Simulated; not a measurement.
`O=C=[N][InH2]` + H₂S → `[SH][InH2]` + `N=C=O` at 400 K and 1 bar (ligand exchange at the In–N bond).

Gas-phase electronic energies from the program, PBE0-D4/def2-TZVP geometries. CBS: MP2 limit from def2 TZ/QZ plus the TZ coupled-cluster correction, frozen cores. This one scheme is used for every species. Elements past krypton have def2 core potentials. For In outer-core shells are correlated without core-valence functions, which leaves a few kJ/mol of doubt a bond. Each species was taken in one conformer, which may not be the lowest.

```csv
species,CCSD(T)/CBS energy (Eh),H − E (kJ/mol),S (J/(mol·K))
`O=C=[N][InH2]`,-358.93890,91.4,352.9
H₂S,-398.97279,53.4,215.9
`[SH][InH2]`,-589.39884,76.6,310.9
`N=C=O`,-168.51995,72.4,252.4
```

H − E and S are ideal-gas, rigid-rotor, harmonic terms from PBE0-D4/def2-TZVP, for one conformer and one mirror image of each species. 1 Eh = 2625.50 kJ/mol, R = 8.31446 J/(mol·K).

By hand: ΔE, ΔH, ΔS and ΔG.

ΔE = (-589.39884) + (-168.51995) − (-358.93890) − (-398.97279) = -0.00710 Eh = -18.6 kJ/mol. Δ(H − E) = 76.6 + 72.4 − 91.4 − 53.4 = 4.2, so ΔH = -14.4 kJ/mol. ΔS = 310.9 + 252.4 − 352.9 − 215.9 = -5.5 J/(mol·K). ΔG = -14.4 − 400 × (-5.5)/1000 = -12.2 kJ/mol.

By hand: the equilibrium constant, and the temperature at which ΔG would vanish if ΔH and ΔS stayed fixed.

log₁₀ K = −ΔG/(RT ln 10) = 1.6. ΔG = 0 at ΔH/ΔS = 2618 K, far beyond where these terms or the molecules hold.

The number of gas molecules stays the same, so ΔS is small and ΔH decides. A doubt of 5 kJ/mol in ΔE shifts log₁₀ K by 0.7 here. Other conformers and mirror images would add mixing entropy, several J/(mol·K) or more a flexible species. These are equilibria of isolated gas molecules and say nothing of rates. Largest T1 diagnostic: 0.018 (customary marks: 0.02 for closed shells, 0.045 for open ones).

Wall times of runs on species here (3 to 6 atoms): PBE0-D4/def2-TZVP relaxation (4 runs), 0.6 to 21 s each; PBE0-D4/def2-TZVP vibrational analysis (4 runs), 2.9 to 27 s each. They ran on 2 to 4 threads of Intel Xeon 6975P-C (where recorded). Some hosts were shared, so the times are rough. The program was a development build.
